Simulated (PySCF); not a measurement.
Ranking problems on computed properties.

Each SMILES stands for a single optimised conformer of the isolated species, non-relativistic unless stated; the electronic structure was computed with PySCF and density fitting.

Dipoles, sizes and rotational constants follow the conformer. The torsions of the flexible species, by atom-mapped SMILES:
- `[CH2:1]=[C:2]([CH3:3])[CH2:4][O:5][C@H:6]1[CH2:7][CH2:8][S:9]1`: C1–C2–C4–O5 127°, C2–C4–O5–C6 173°, C4–O5–C6–C7 -174°
- `[CH3:1][CH:2]([CH3:3])[c:4]1[cH:5][n:6][n:7][cH:8][c:9]1[C:10]#[N:11]`: C1–C2–C4–C5 61°
- `[CH3:1][c:2]1[o:3][cH:4][p:5][c:6]1[N:7]([CH3:8])[CH3:9]`: P5–C6–N7–C8 115°
- `[C-:1]#[N+:2][CH2:3][CH:4]=[CH2:5]`: N2–C3–C4–C5 123°
- `[CH3:1][SiH2:2][S:3][C@H:4]([CH3:5])[CH:6]([F:7])[F:8]`: C1–Si2–S3–C4 69°, Si2–S3–C4–C5 -142°, S3–C4–C6–F7 -66°
- `[CH3:1][CH2:2][SiH2:3][PH:4][SiH2:5][S:6][CH3:7]`: C1–C2–Si3–P4 173°, C2–Si3–P4–Si5 69°, Si3–P4–Si5–S6 160°, P4–Si5–S6–C7 -6°
- `[CH3:1][NH2+:2][CH2:3][O:4][Si:5]([CH3:6])([CH3:7])[CH3:8]`: C1–N2–C3–O4 67°, N2–C3–O4–Si5 82°, C3–O4–Si5–C6 -170°
- `[F:1][C@@H:2]1[CH:3]=[C:4]([CH2:5][CH2:6][CH:7]([Cl:8])[Cl:9])[CH2:10][O:11]1`: C3–C4–C5–C6 119°, C4–C5–C6–C7 -57°, C5–C6–C7–Cl8 177°

(1) Rank by dipole moment, lowest first (PBE0/pcSseg-1 at GFN2-xTB geometries).
A. `CC1=C2C(=CC=C1)N=NN2C`
B. `Cc1ocpc1N(C)C`
C. `CC(C)c1cnncc1C#N`
D. `C=C(C)CO[C@H]1CCS1`
E. `C[SiH2]S[C@H](C)C(F)F`
F. `[C-]#[N+]CC=C`

(2) Give the two extremes of that set in atomic units.

(3) Rank by HOMO–LUMO gap, highest first (PBE0/pcSseg-1 at GFN2-xTB geometries).
A. `Cc1cccc2nnn(C)c12`
B. `S([SiH2]C)[C@@H](C(F)F)C`
C. `C[NH2+]CO[Si](C)(C)C`
D. `Cc1ocpc1N(C)C`
E. `CC(C)C1=C(C#N)C=NN=C1`
F. `[C-]#[N+]CC=C`
G. `CC[SiH2]P[SiH2]SC`

(4) Rank by smallest rotational constant, lowest first (GFN2-xTB).
A. `[C-]#[N+]CC=C`
B. `C[NH2+]CO[Si](C)(C)C`
C. `C[SiH2]S[C@H](C)C(F)F`
D. `F[C@@H]1C=C(CCC(Cl)Cl)CO1`

(5) Give the two extremes of that set in cm⁻¹.

(6) Rank by HOMO energy, highest first (PBE0/pcSseg-1 at GFN2-xTB geometries).
A. `F[C@@H]1C=C(CCC(Cl)Cl)CO1`
B. `Cc1ocpc1N(C)C`
C. `C[SiH2]S[C@H](C)C(F)F`
D. `CC(C)c1cnncc1C#N`
E. `CC[SiH2]P[SiH2]SC`
F. `C[NH2+]CO[Si](C)(C)C`
G. `[C-]#[N+]CC=C`

Results:

(1) D (1.25 D), B (1.73 D), E (1.97 D), C (3.48 D), F (3.79 D), A (4.59 D).

(2) `C=C(C)CO[C@H]1CCS1`: 0.49 au; `Cc1cccc2nnn(C)c12`: 1.80 au.

(3) C (8.17 eV), F (7.96 eV), B (7.51 eV), G (6.37 eV), A (5.70 eV), D (5.20 eV), E (4.71 eV).

(4) D (0.354 GHz), C (0.736 GHz), B (0.957 GHz), A (2.721 GHz).

(5) `F[C@@H]1C=C(CCC(Cl)Cl)CO1`: 0.0118 cm⁻¹; `[C-]#[N+]CC=C`: 0.0908 cm⁻¹.

(6) B (-5.82 eV), E (-6.75 eV), C (-7.04 eV), D (-7.18 eV), A (-7.98 eV), G (-8.27 eV), F (-12.10 eV).

Cost: 9 timed runs behind this (PBE0/pcSseg-1 NMR shielding; inputs of 10 to 24 atoms) took 5.8 s to 3 min of wall time each (median 53 s), on one thread of Arm Neoverse N1 or Arm Neoverse V1 (where recorded). Some hosts were shared with other jobs, which can slow a run.
